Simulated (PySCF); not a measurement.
**Removing an electron from [Ti(CH3)2Cl2]**

Species: [Ti(CH3)2Cl2], C₂H₆Cl₂Ti (singlet state).
Numbering: `[CH3:1][Ti:2]([CH3:3])([Cl:4])[Cl:5]` (hydrogens: H6, H7, H8 on C1; H9, H10, H11 on C3)

Geometry (PBE0-D3(BJ)/def2-SVP, Å), atoms numbered from 1 in this order:
```
atom  x, y, z in Å
C1     1.486   -0.664    0.274
Ti2    0.074    0.785    0.226
C3    -1.570   -0.139   -0.511
Cl4    0.734    2.262   -1.236
Cl5   -0.347    1.423    2.275
H6     1.118   -1.495    0.900
H7     2.411   -0.248    0.707
H8     1.677   -1.013   -0.755
H9    -2.271    0.623   -0.889
H10   -2.044   -0.726    0.293
H11   -1.257   -0.801   -1.336
```

Level: CAM-B3LYP/def2-SVPD (PySCF). Frontier orbitals with their largest atomic shares (Löwdin; up to four atoms above 4 %):

| orbital | ε (eV) | main atoms |
| --- | --- | --- |
| HOMO−3 | -10.98 | Cl5 49 %, Cl4 36 %, Ti2 7 % |
| HOMO−2 | -10.65 | Cl5 48 %, Cl4 45 % |
| HOMO−1 | -10.07 | Ti2 36 %, C1 25 %, C3 19 %, Cl5 4 % |
| HOMO | -9.99 | ? |
| LUMO | -1.49 | Ti2 81 %, Cl4 7 %, Cl5 6 % |
| LUMO+1 | -1.49 | Ti2 82 %, Cl4 5 %, Cl5 4 % |
| LUMO+2 | -1.06 | Ti2 72 %, Cl5 9 %, Cl4 8 % |

**Question.** What vertical ionisation energy does ΔSCF give, and how far is −ε(HOMO) from it?

**Answer.** ΔSCF: 10.48 eV (1011 kJ/mol; threshold wavelength 118 nm); ⟨S²⟩ of the doublet left behind is 0.816, against 0.75 for a pure doublet. −ε(HOMO) is 9.99 eV, 0.49 eV below it. In exact Kohn–Sham theory the two would be equal; CAM-B3LYP (range-separated hybrid) falls short of its own ΔSCF value by 5 %.

**Question.** On which atoms does the HOMO lie?

**Answer.** C3 (methyl carbon) 29 %, Ti2 (titanium bonded to 2 C and 2 Cl) 24 %, C1 (methyl carbon) 23 %, so no atom holds as much as 40 %. The HOMO−1 lies 0.08 eV lower.

**Question.** And the vertical electron affinity, the fundamental gap, Mulliken's electronegativity and the hardness (with the factor ½)?

**Answer.** EA = 1.51 eV by ΔSCF (−ε(LUMO) = 1.49 eV). IE − EA = 8.97 eV against an orbital gap of 8.50 eV; (IE + EA)/2 = 6.00 eV; (IE − EA)/2 = 4.49 eV.

**Question.** What kinetic energy would electrons from this vertical process carry with Lyman-α light (10.199 eV)?

**Answer.** The photon is 0.28 eV short of the vertical value.

**Question.** What total energies stand behind the ΔSCF value?

**Answer.** E(N) = -1849.38018 Eh and E(N − 1) = -1848.99498 Eh at the same geometry, 0.38520 Eh apart. With one more electron, E(N + 1) = -1849.43575 Eh.

Geometry: PBE0-D3(BJ)/def2-SVP; no solvent, vibrations or thermal averaging.

The run behind these numbers computed excited states and ΔSCF ions as well. The run took 3.2 min on one thread, Intel Xeon Platinum 8488C (x86_64), on a shared host, and the process peaked at 1.0 GiB of memory.
